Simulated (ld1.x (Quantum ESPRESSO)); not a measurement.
## PBEsol TM semilocal dataset for Yb, scalar-relativistic all-electron reference.

- Element: ytterbium (Yb)
- Generator: ld1.x (Quantum ESPRESSO) 7.5
- Type: norm-conserving Troullier–Martins (semilocal form)
- Functional: PBEsol
- Relativity: scalar-relativistic
- Frozen core: [Kr] 4d10
- Valence charge: 24
- Reference configuration: 4f14 5s2 5p6 5d0 6s1.75 6p0 (charge +0.25)
- Partial waves: 5p (bound): rc 1.95 bohr; 5d (bound, empty): rc 2.30 bohr; 4f (bound): rc 0.95 bohr; 5s (bound): rc 1.30 bohr
- Local potential: the s channel
- Core correction: none

Occupied shells without a wave of their own: 6s. They enter only through the test configuration that unscreens the potential.

(1) Tests: 4f14 5s2 5p6 5d0 6s2 6p0; 4f14 5s2 5p6 5d0 6s1 6p0; 4f14 5s2 5p6 5d0 6s0 6p0; 4f14 5s2 5p6 5d1 6s1 6p0; 4f14 5s1 5p6 5d0 6s2 6p0; 4f14 5s2 5p6 5d0 6s0 6p1; 4f13 5s2 5p6 5d1 6s2 6p0. Which has the largest error in its energy relative to the reference configuration, and how large is it?

A Bessel basis up to 400 Ry misses an occupied level by 0.03 Ry, so cutoffs and ghosts were not judged.

Answers

(1) 4f14 5s2 5p6 5d0 6s0 6p0, with -150 meV (all-electron minus pseudo) on +17.53 eV.

Timing: the run behind this took 5.9 s on one thread (processor not recorded).
